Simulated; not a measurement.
Program: an electronic-structure code. Geometries: PBE0-D4/def2-TZVP. ΔE: electronic, gas phase. CCSD(T)/CBS is the MP2 limit (def2-TZVPP, def2-QZVPP) plus CCSD(T) − MP2 in def2-TZVPP, frozen cores. Functionals use def2-TZVPP. B3LYP here is the variant with VWN-RPA as its local correlation; programs differ in this. One conformer a species, not always the lowest.

Consider the substitution at a C–C bond: `CCC(C(C)=O)C(C)=O` + `CCC(C)(C)O` → `CCC(C)(C)OC(C)=O` + `CCCC(C)=O`.

**Question.** Is it downhill or uphill in electronic energy at CCSD(T)/CBS, and by how much? (Estimate.)

**Answer.** The program gave: Downhill: ΔE = -9.8 kcal/mol.

**Question.** What do these levels give: PBE0-D4, B3LYP-D4, ωB97M-V, PBE, PBE0, MP2/def2-TZVPP, CCSD/def2-TZVPP, CCSD(T)/def2-TZVPP, HF/def2-QZVPP, MP2/def2-QZVPP, MP2/CBS(def2), CCSD/CBS(def2)? (Best estimate.)

**Answer.** Computed: PBE0-D4 -11.1, B3LYP-D4 -11.7, ωB97M-V -11.1, PBE -11.2, PBE0 -11.5, MP2/def2-TZVPP -9.7, CCSD/def2-TZVPP -10.4, CCSD(T)/def2-TZVPP -10.2, HF/def2-QZVPP -14.1, MP2/def2-QZVPP -9.5, MP2/CBS(def2) -9.3, CCSD/CBS(def2) -10.0 kcal/mol.

Largest T1 diagnostic among the species: 0.014.

In def2-TZVPP, CCSD(T) changes the Hartree–Fock value by +3.9 kcal/mol (the triples alone add +0.2 kcal/mol) and MP2 changes it by +4.4 kcal/mol. The D4 term adds +0.9 kcal/mol with B3LYP and +0.4 kcal/mol with PBE0; it sums over pairs of atoms, weighted by their polarisabilities, and B3LYP, whose exchange is more repulsive, gets the larger term.

Wall times of runs on species here (16 to 23 atoms): wB97M-V/def2-TZVPP single point (4 runs), 3.6 to 29 s each; PBE0-D4/def2-TZVP relaxation (4 runs), 8.5 to 72 s each. They ran on one NVIDIA H100 GPU, with 2 to 5 threads of AMD EPYC 7R13. The hosts and some GPUs were shared, and the program was a development build.
